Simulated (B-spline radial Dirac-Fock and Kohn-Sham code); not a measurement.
**2s emission of Es⁺**

System: einsteinium as Es⁺, configuration 1s2 2s2 2p6 3s2 3p6 3d10 4s2 4p6 4d10 4f14 5s2 5p6 5d10 5f11 6s2 6p6 7s1.

Input of the calculation (task.json; shells as n, l, electrons):

```json
{"items": [{
  "Z": 99,
  "q": 1,
  "cfg": [[1, 0, 2], [2, 0, 2], [2, 1, 6], [3, 0, 2], [3, 1, 6], [3, 2, 10], [4, 0, 2], [4, 1, 6], [4, 2, 10], [4, 3, 14], [5, 0, 2], [5, 1, 6], [5, 2, 10], [5, 3, 11], [6, 0, 2], [6, 1, 6], [7, 0, 1]],
  "A": 252,
  "rrms": 5.8505,
  "do": ["binding", "quiet", "decay"],
  "holes": ["K", "L1", "L2", "L3", "M1", "M2", "M3", "M4", "M5", "N1", "N2", "N3", "N4", "N5", "N6", "N7"]
}]}
```

Launch: `python xray_run.py task.json out`

Model: one-electron (LDA, Dirac) transition rates at Dirac-Fock energies. Program: a B-spline atomic structure program.

```csv
line,multipole,energy (eV),rate (s⁻¹),share (%)
L1-L3,E1,6409.4,4.53e+14,8.30
L1-M2,E1,20225.5,1.97e+15,36.1
L1-M3,E1,21522.9,1.39e+15,25.5
L1-M4,E2,22173.1,1.07e+14,1.95
L1-M5,E2,22421.5,1.58e+14,2.89
L1-N2,E1,25098.7,5.43e+14,9.95
L1-N3,E1,25452.2,4.60e+14,8.43
L1-N4,E2,25759.0,1.90e+13,0.348
L1-N5,E2,25822.2,3.07e+13,0.563
L1-O2,E1,26434.7,1.43e+14,2.62
L1-O3,E1,26523.7,1.24e+14,2.27
L1-O4,E2,26644.8,3.82e+12,0.0701
L1-O5,E2,26658.2,6.24e+12,0.114
L1-P2,E1,26756.8,2.44e+13,0.447
L1-P3,E1,26771.2,1.86e+13,0.341
```

The listed lines hold 100.0 % of the radiative rate. The radiative width is 3.59 eV in the length form and 3.63 eV in the velocity form; the two differ because the transition energies are not eigenvalue differences of the potential that gave the orbitals.

Values without a named source are computed, but for edge energies of neutral atoms, which are taken from tables.
